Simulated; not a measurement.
Consider the hydrogenolysis of the Al–O bond: `C[O][Al]([NH2])[SiH3]` + H₂ → `[NH2][AlH][SiH3]` + CH₃OH.

Isolated molecules relaxed with PBE0-D4/def2-TZVP; ΔE leaves out vibrations. CCSD(T)/CBS adds triple-zeta CCSD(T) − MP2 to the extrapolated MP2 energy (def2 sets, frozen cores). This one scheme is used for every species. DFT in def2-TZVPP. B3LYP here is the variant with VWN-RPA as its local correlation; programs differ in this. Each species was taken in one conformer, which may not be the lowest.

```tsv
level	ΔE (kJ/mol)	difference from CCSD(T)/CBS
PBE-D4	109.5	-6.0
r2SCAN-D4	120.1	4.6
ωB97X-V	111.9	-3.6
ωB97M-V	113.8	-1.7
B2PLYP	115.0	-0.5
PBE	103.7	-11.8
r2SCAN	118.2	2.7
PBE0	102.6	-12.9
B3LYP	108.8	-6.7
HF/def2-TZVPP	101.0	-14.5
MP2/def2-TZVPP	122.8	7.3
CCSD/def2-TZVPP	111.3	-4.2
HF/def2-QZVPP	102.1	-13.4
MP2/def2-QZVPP	123.9	8.4
SCS-MP2/def2-QZVPP	118.9	3.4
CCSD/CBS(def2)	112.4	-3.1
CCSD(T)/CBS	115.5	0
```

Largest T1 diagnostic among the species: 0.013.

In def2-TZVPP, CCSD(T) changes the Hartree–Fock value by +13.3 kJ/mol (the triples alone add +3.1 kJ/mol) and MP2 changes it by +21.8 kJ/mol. The D4 term adds +9.1 kJ/mol with B3LYP and +5.3 kJ/mol with PBE0; it sums over pairs of atoms, weighted by their polarisabilities, and B3LYP, whose exchange is more repulsive, gets the larger term.

CCSD(T)/CBS has its own doubt, a few kJ/mol and more with outer-core shells, so smaller differences from it don't rank the levels.

Wall times of runs on species here (2 to 13 atoms): PBE0-D4/def2-TZVPP single point (4 runs), 0.05 to 4.1 s each on 2 to 4 threads; CCSD(T)/def2-QZVPP single point (2 runs), 0.15 to 87 s each on 2 threads. They ran on AMD EPYC 7B13 or Arm Neoverse V1 (where recorded). Some hosts were shared, so the times are rough. The program was a development build.
